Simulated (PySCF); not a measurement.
Magnetic shielding above rings: a mixed set.

NICS = −σ at a ghost point: NICS(0) at the centroid of the ring atoms, NICS(1) 1 Å to either side along the normal of their mean plane, zz for the tensor component along that normal. Level: GIAO PBE0/pcSseg-1 (PySCF, non-relativistic, gas phase) on the GFN2-xTB geometries, one conformer each. Atom numbers follow the mapped SMILES.

Question: Order these rings by mean NICS(1)zz, lowest (most negative) first (ppm).
A. ring C4–C5–C6 in `[CH3:1][O:2]/[CH:3]=[C:4]1[CH:5]=[C:6]/1[O:7][CH3:8]`
B. ring C3–C4–C5–C6–C7–O8 in `[OH:1][CH2:2][C:3]1=[CH:4][CH2:5][CH:6]=[CH:7][O:8]1`
C. ring C3–C6–O7–C8 in `[CH2:1]=[CH:2][C:3]1([CH:4]=[O:5])[CH2:6][O:7][CH2:8]1`
D. ring C2–C3–O4–C5–N6 in `[Cl:1][c:2]1[cH:3][o:4][cH:5][n:6]1`
E. ring C6–C7–C8 in `[CH2:1]=[C:2]([C:3](=[O:4])[OH:5])[CH:6]1[CH2:7][CH2:8]1`
F. ring C3–C5–Si6–C8 in `[CH2:1]=[CH:2][C@:3]1([OH:4])[CH2:5][Si@@H:6]([OH:7])[CH2:8]1`
G. ring C4–C5–C6–C7–O8 in `[O:1]=[CH:2][CH2:3][C@@H:4]1[CH2:5][CH:6]=[CH:7][O:8]1`

Answer: D (-26.9), E (-23.6), A (-6.2), G (-4.9), F (4.0), C (5.1), B (7.5).

```
                  SMILES                                                     ring  NICS(0)  NICS(1)  NICS(1)zz   HOMA  rms pucker (Å)  ring atoms with four or more neighbours
               Clc1cocn1  5-membered ring with N and O; formal bonds all aromatic    -12.2    -10.3      -26.9   0.56            0.00                                        0
        C=C(C(=O)O)C1CC1           3-membered carbocycle; formal bonds all single    -43.7     -7.9      -23.6      –            0.00                                        3
          CO/C=C1C=C/1OC   3-membered carbocycle; formal bonds 1 double, 2 single    -28.0     -5.4       -6.2  -0.22            0.00                                        0
       O=CC[C@@H]1CC=CO1  5-membered ring with O; formal bonds 1 double, 4 single     -5.2     -3.2       -4.9      –            0.05                                        2
C=C[C@]1(O)C[Si@@H](O)C1         4-membered ring with Si; formal bonds all single      1.1     -0.8        4.0      –            0.12                                        4
          C=CC1(C=O)COC1          4-membered ring with O; formal bonds all single     -1.1      1.3        5.1      –            0.01                                        3
            OCC1=CCC=CO1  6-membered ring with O; formal bonds 2 double, 4 single      3.4      0.8        7.5      –            0.01                                        1
```

NICS(0) gives another order. The isotropic NICS(1) gives another order. HOMA uses Krygowski's 1993 parameters; it is left out where a ring has a four-coordinate atom, a triple bond, no multiple bond or a kind of bond without parameters. NICS(1) and NICS(1)zz are means over the two faces.

Time and hardware: 7 timed runs behind this (PBE0/pcSseg-1 NMR shielding; inputs of 8 to 18 atoms) took 7.2 s to 2 min of wall time each (median 35 s), on one thread of various Arm Neoverse and Intel Xeon processors. The machines were shared with other jobs.
